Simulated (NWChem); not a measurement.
System: AlH₅SO₃; SMILES of its parts S.[OH][Al]([OH])[OH]

```xyz
10

Al    -0.1196    -0.5736    -0.0291
O      1.1965    -0.7224     1.0895
H      1.0213    -1.1041     1.9640
O     -1.6419    -1.2311     0.4477
H     -2.3732    -1.2913    -0.1855
O      0.3573    -0.4268    -1.7167
H      0.9545    -1.0841    -2.1093
S     -0.1559     1.9993    -0.1074
H      0.9932     1.8269     0.6103
H      0.4198     1.4603    -1.2497
```
Atoms are numbered in this order, from 1.

Level: PBE-D3(BJ)/def2-SVP (NWChem), optimised geometry, unscaled harmonic frequencies. 

```json
[
 {"frequency (cm⁻¹)": "59", "IR intensity (km/mol)": "5.3"},
 {"frequency (cm⁻¹)": "122", "IR intensity (km/mol)": "8.6"},
 {"frequency (cm⁻¹)": "159", "IR intensity (km/mol)": "81.0"},
 {"frequency (cm⁻¹)": "186", "IR intensity (km/mol)": "29.8"},
 {"frequency (cm⁻¹)": "194", "IR intensity (km/mol)": "2.5"},
 {"frequency (cm⁻¹)": "233", "IR intensity (km/mol)": "23.5"},
 {"frequency (cm⁻¹)": "269", "IR intensity (km/mol)": "10.2"},
 {"frequency (cm⁻¹)": "275", "IR intensity (km/mol)": "25.7"},
 {"frequency (cm⁻¹)": "306", "IR intensity (km/mol)": "154.3"},
 {"frequency (cm⁻¹)": "312", "IR intensity (km/mol)": "106.2"},
 {"frequency (cm⁻¹)": "395", "IR intensity (km/mol)": "43.5"},
 {"frequency (cm⁻¹)": "504", "IR intensity (km/mol)": "173.0"},
 {"frequency (cm⁻¹)": "597", "IR intensity (km/mol)": "92.4"},
 {"frequency (cm⁻¹)": "639", "IR intensity (km/mol)": "130.9"},
 {"frequency (cm⁻¹)": "646", "IR intensity (km/mol)": "108.1"},
 {"frequency (cm⁻¹)": "681", "IR intensity (km/mol)": "171.5"},
 {"frequency (cm⁻¹)": "855", "IR intensity (km/mol)": "112.8"},
 {"frequency (cm⁻¹)": "889", "IR intensity (km/mol)": "107.4"},
 {"frequency (cm⁻¹)": "1160", "IR intensity (km/mol)": "0.3"},
 {"frequency (cm⁻¹)": "2370", "IR intensity (km/mol)": "203.6"},
 {"frequency (cm⁻¹)": "2601", "IR intensity (km/mol)": "11.4"},
 {"frequency (cm⁻¹)": "3793", "IR intensity (km/mol)": "58.4"},
 {"frequency (cm⁻¹)": "3806", "IR intensity (km/mol)": "52.1"},
 {"frequency (cm⁻¹)": "3819", "IR intensity (km/mol)": "54.7"}
]
```

- zero-point energy: 35.5 kcal/mol
- thermal correction to the enthalpy at 298.15 K (with zero-point energy): 42.1 kcal/mol
- heat capacity Cv: 31.8 cal/(mol K)
- entropy at 298.15 K and 1 atm (symmetry number 1): 93.5 cal/(mol K)
- dipole moment: 1.08 D

Rigid rotor and harmonic oscillator; modes under 100 cm⁻¹ make the entropy uncertain.
